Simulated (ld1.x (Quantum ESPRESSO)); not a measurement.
# Reading a pseudo-wave (actinium)

Columns: radius, all-electron u(r) and pseudo u(r) of the 6p shell (level -32.49 eV) of actinium in the configuration [Xe] 4f14 5d10 5f0 6s2 6p6 6d1 7s0 7p0; PBE, scalar-relativistic, TM scheme, ld1.x (Quantum ESPRESSO) 7.5.

```json
{"r (bohr)": "0.155", "all-electron": "-0.1042", "pseudo": "0.0154"}
{"r (bohr)": "0.310", "all-electron": "0.2761", "pseudo": "0.0602"}
{"r (bohr)": "0.465", "all-electron": "-0.1731", "pseudo": "0.1313"}
{"r (bohr)": "0.620", "all-electron": "-0.4434", "pseudo": "0.2230"}
{"r (bohr)": "0.775", "all-electron": "-0.3382", "pseudo": "0.3284"}
{"r (bohr)": "0.930", "all-electron": "-0.0432", "pseudo": "0.4393"}
{"r (bohr)": "1.085", "all-electron": "0.2747", "pseudo": "0.5470"}
{"r (bohr)": "1.240", "all-electron": "0.5339", "pseudo": "0.6431"}
{"r (bohr)": "1.395", "all-electron": "0.7112", "pseudo": "0.7203"}
{"r (bohr)": "1.550", "all-electron": "0.8113", "pseudo": "0.7731"}
{"r (bohr)": "1.705", "all-electron": "0.8489", "pseudo": "0.7987"}
{"r (bohr)": "1.860", "all-electron": "0.8404", "pseudo": "0.7970"}
{"r (bohr)": "2.015", "all-electron": "0.8008", "pseudo": "0.7707"}
{"r (bohr)": "2.170", "all-electron": "0.7420", "pseudo": "0.7246"}
{"r (bohr)": "2.325", "all-electron": "0.6731", "pseudo": "0.6648"}
{"r (bohr)": "2.480", "all-electron": "0.6007", "pseudo": "0.5976"}
{"r (bohr)": "2.635", "all-electron": "0.5291", "pseudo": "0.5283"}
{"r (bohr)": "2.790", "all-electron": "0.4612", "pseudo": "0.4611"}
{"r (bohr)": "2.945", "all-electron": "0.3986", "pseudo": "0.3986"}
{"r (bohr)": "3.100", "all-electron": "0.3420", "pseudo": "0.3420"}
{"r (bohr)": "3.255", "all-electron": "0.2917", "pseudo": "0.2917"}
{"r (bohr)": "3.410", "all-electron": "0.2475", "pseudo": "0.2475"}
{"r (bohr)": "3.565", "all-electron": "0.2091", "pseudo": "0.2091"}
{"r (bohr)": "3.720", "all-electron": "0.1760", "pseudo": "0.1760"}
{"r (bohr)": "3.875", "all-electron": "0.1476", "pseudo": "0.1476"}
{"r (bohr)": "4.030", "all-electron": "0.1235", "pseudo": "0.1235"}
```

Problem. How many radial nodes do the two functions have?

Solution. The all-electron 6p function has n − l − 1 = 4 (the table is too coarse to show those close to the nucleus); the pseudo-wave has 0, since the states of the same l below it are removed with the core.

Problem. At about which radius was the pseudo-wave matched?

Solution. 3.10 bohr. The columns agree to 0.0005 from 2.79 bohr on; several derivatives are matched, so the curves merge somewhat inside the radius.

Problem. Where does each function peak?

Solution. Outermost all-electron maximum near 1.71 bohr, pseudo maximum near 1.71 bohr (to the table’s step).

Problem. Is the pseudo-wave norm-conserving?

Solution. Yes: the TM scheme keeps the norm inside the radius equal to the all-electron one, which fixes the energy derivative of the logarithmic derivative at the level.

Cost: the calculation behind this took 2.8 s (wall time) on one thread (processor not recorded).
